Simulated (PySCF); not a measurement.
# Bk⁸⁵⁺: ionisation energy

Bk⁸⁵⁺ [Ne] 3s2 (1S) → Bk⁸⁶⁺ [Ne] 3s1 (2S), as a difference of total energies. Calculation: PySCF 2.14, in an uncontracted even-tempered set (16 s from 33 bohr⁻², ratio 2.5; 13 p from 43 bohr⁻², ratio 2.5; 4 d from 150 bohr⁻², ratio 2.7; 4 f from 230 bohr⁻², ratio 2.7); scalar relativity by spin-free X2C-1e. Correlated levels: outer shells: 1s2 frozen; virtual orbitals above 40 to 60 times the deepest correlated orbital energy dropped. The calculations carry no spin-orbit coupling.

```
                method  ionisation energy (eV)
                   UHF                 13735.0
    MP2 (outer shells)                 13738.1
SCS-MP2 (outer shells)                 13738.3
   CCSD (outer shells)                 13738.2
CCSD(T) (outer shells)                 13738.2
```

Q: How much does correlation contribute at CCSD(T) (outer shells)?

A: 13738.2 − (13735.0) = 3.2 eV, measured against UHF.

Breit and QED terms and the two-electron picture change are absent.

For comparison: 13720 ± 220 eV (theoretical estimate listed by NIST; NIST Atomic Spectra Database, ionization energies).
